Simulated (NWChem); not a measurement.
|  | SMILES | formula | geometry optimised at |
|---|---|---|---|
| A | F[Si](F)(Cl)Cl | SiCl2F2 | PBE0/def2-SVP |
| B | [Cl][SbH][Cl] | SbHCl2 | PBE-D3(BJ)/def2-SVP |
| C | [Cl][GaH2] | GaH2Cl | B3LYP/6-31G* (spherical d) |
| D | B[AsH2] | BAsH4 | PBE0/def2-SVP |

### Question
Rank by dipole moment, lowest first, as NWChem gives it at TPSS/def2-TZVP; def2 core potentials past Kr.

### Answer
D (0.45 D), A (0.72 D), C (2.00 D), B (2.82 D)
